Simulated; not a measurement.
Values are calculated unless marked as measured or tabulated.
Species: Rg24+. Configuration: [Xe] 4f14 5d(3/2: 4, 5/2: 5) 5f(5/2: 6, 7/2: 2) 6s2 (not the ground configuration).

Level of theory: Dirac Kohn-Sham, PBE, spin-unpolarised, spherical densities, finite nucleus; Fermi nuclear charge, rms radius 6.05 fm (estimated from 0.836 A^(1/3) + 0.57 fm) (a radial shooting solver on a logarithmic mesh with Libxc functionals).

Energy parts (hartree):
total: -45974.5479
kinetic: 65033.8215
electron-nucleus: -124848.6813
Hartree: 14505.3489
exchange-correlation: -665.0369

Orbitals (lengths in bohr, moments of r in powers of bohr; <r^-3> diverges for s and p1/2; r(max) is where P^2 peaks):
| orbital | occ. | eigenvalue (hartree) | <1/r> | r(max) | <r^-3> |
|---|---|---|---|---|---|
| 1s1/2 | 2 | -6883.776 | 181.6 | 0.005412 | - |
| 2s1/2 | 2 | -1409.638 | 48.51 | 0.03526 | - |
| 2p1/2 | 2 | -1374.354 | 49.16 | 0.02311 | - |
| 2p3/2 | 4 | -995.8511 | 28.44 | 0.03495 | 71570 |
| 3s1/2 | 2 | -392.4475 | 17.03 | 0.1014 | - |
| 3p1/2 | 2 | -374.9884 | 17.09 | 0.09222 | - |
| 3p3/2 | 4 | -283.6534 | 11.58 | 0.1151 | 19380 |
| 3d3/2 | 4 | -256.0348 | 11.48 | 0.08710 | 3510 |
| 3d5/2 | 6 | -240.2361 | 10.65 | 0.09273 | 2354 |
| 4s1/2 | 2 | -126.5881 | 7.261 | 0.2244 | - |
| 4p1/2 | 2 | -118.0291 | 7.193 | 0.2186 | - |
| 4p3/2 | 4 | -92.00729 | 5.319 | 0.2605 | 5687 |
| 4d3/2 | 4 | -78.62398 | 5.153 | 0.2464 | 1007 |
| 4d5/2 | 6 | -74.36459 | 4.855 | 0.2572 | 651.6 |
| 4f5/2 | 6 | -56.82594 | 4.644 | 0.2102 | 177.3 |
| 4f7/2 | 8 | -55.57175 | 4.533 | 0.2148 | 160.8 |
| 5s1/2 | 2 | -47.60965 | 3.394 | 0.4456 | - |
| 5p1/2 | 2 | -43.76068 | 3.301 | 0.4492 | - |
| 5p3/2 | 4 | -36.04562 | 2.596 | 0.5250 | 1707 |
| 5d3/2 | 4 | -30.31261 | 2.423 | 0.5396 | 281.4 |
| 5d5/2 | 5 | -29.14202 | 2.310 | 0.5598 | 180.9 |
| 6s1/2 | 2 | -22.89223 | 1.739 | 0.8310 | - |
| 5f5/2 | 6 | -22.17889 | 2.047 | 0.5856 | 41.61 |
| 5f7/2 | 2 | -21.88953 | 2.009 | 0.5951 | 37.69 |

The highest occupied level is 5f7/2 at -595.64 eV. The electron density at the nucleus is 3.2e+07 e/bohr^3.

Time and hardware: the calculation behind this needed 0.23 s (wall time) on one thread (processor not recorded).
